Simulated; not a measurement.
Reaction (formal exchange of groups at a Ge–Cl bond): `[SH][GeH2][Cl]` + `CC(C)C#N` → `N#[C][GeH2][SH]` + `CC(C)Cl`

Program: an electronic-structure code. Geometries: PBE0-D4/def2-TZVP. ΔE: electronic, gas phase. CBS: MP2 limit from def2 TZ/QZ plus the TZ coupled-cluster correction, frozen cores. DFT in def2-TZVPP. B3LYP here is the variant with VWN-RPA as its local correlation; programs differ in this. HSE06 is defined as in plane-wave codes. For Ge outer-core shells are correlated without core-valence functions, which leaves a few kJ/mol of doubt a bond. Scalar relativity is left out up to krypton. Each species was taken in one conformer, which may not be the lowest.

| level | ΔE (kJ/mol) | difference from CCSD(T)/CBS |
| --- | --- | --- |
| BLYP-D4 | 97.6 | 2.5 |
| r2SCAN-D4 | 103.6 | 8.5 |
| r2SCAN0-D4 | 106.6 | 11.5 |
| ωB97X-V | 100.3 | 5.2 |
| PBE-QIDH | 103.5 | 8.4 |
| r2SCAN | 103.6 | 8.5 |
| B3LYP | 102.4 | 7.3 |
| r2SCAN0 | 106.5 | 11.4 |
| HSE06 | 105.5 | 10.4 |
| BHLYP | 106.3 | 11.2 |
| CAM-B3LYP | 102.0 | 6.9 |
| MP2/def2-SVP | 103.3 | 8.2 |
| CCSD/def2-SVP | 102.9 | 7.8 |
| SCS-MP2/def2-QZVPP | 95.7 | 0.6 |
| MP2/CBS(def2) | 97.8 | 2.7 |
| CCSD/CBS(def2) | 97.6 | 2.5 |
| CCSD(T)/CBS | 95.1 | 0 |

Largest T1 diagnostic among the species: 0.012.

At CCSD(T), def2-SVP lies +5.9 kJ/mol from the extrapolated value and def2-TZVPP −1.4 kJ/mol. From BLYP to BHLYP (50 % exact exchange), in def2-TZVPP and without D4, ΔE moves by +7.7 kJ/mol. In def2-TZVPP, CCSD(T) changes the Hartree–Fock value by −15.3 kJ/mol (the triples alone add −2.5 kJ/mol) and MP2 changes it by −12.6 kJ/mol.

CCSD(T)/CBS has its own doubt, a few kJ/mol and more with outer-core shells, so smaller differences from it don't rank the levels.

Wall-clock times of runs on species here (6 to 12 atoms): BLYP-D4/def2-TZVPP single point (4 runs), 1.2 to 3 s each; r2SCAN-D4/def2-TZVPP single point (4 runs), 2.6 to 7 s each; MP2/def2-QZVPP single point (4 runs), 12 to 32 s each; PBE0-D4/def2-TZVP vibrational analysis (4 runs), 61 s to 3.4 min each. They ran on 2 to 4 threads of various Arm Neoverse and Intel Xeon processors (where recorded). Some hosts were shared with other jobs. The program was a development build.
